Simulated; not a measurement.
The gradient vanishes at this geometry of GeF(CH3)3.

```xyz
14

Ge    -0.0256     0.0000     0.3640
F     -0.1463     0.0000     2.1198
C      1.8872     0.0000    -0.0152
H      2.4280     0.0000     0.9325
H      2.1778    -0.8865    -0.5806
H      2.1778     0.8865    -0.5806
C     -0.9309     1.6256    -0.1987
H     -0.9089     1.7200    -1.2866
H     -1.9710     1.6118     0.1295
H     -0.4388     2.4968     0.2359
C     -0.9309    -1.6256    -0.1987
H     -0.9089    -1.7200    -1.2866
H     -0.4388    -2.4968     0.2359
H     -1.9710    -1.6118     0.1295
```
Charge 0, spin multiplicity 1.

### Question
A frequency calculation with PBE0/def2-TZVP, restricted follows. What does it show?

### Answer
First-order saddle, 107i cm⁻¹. Modes (cm⁻¹): 107i, 111, 119, 168, 169, 184, 216, 221, 577, 625, 625, 665 (the lowest ones). The lowest imaginary mode moves mainly H4, H5, H6. Stepping along it and relaxing lowers the energy by 0.68 kcal/mol: the bonds are kept, in a shape that is tetrahedral (that point against this one: another conformation, F–Ge–C–H torsions 60° against 0/60/119°), and the point group is then C3v (minimum).
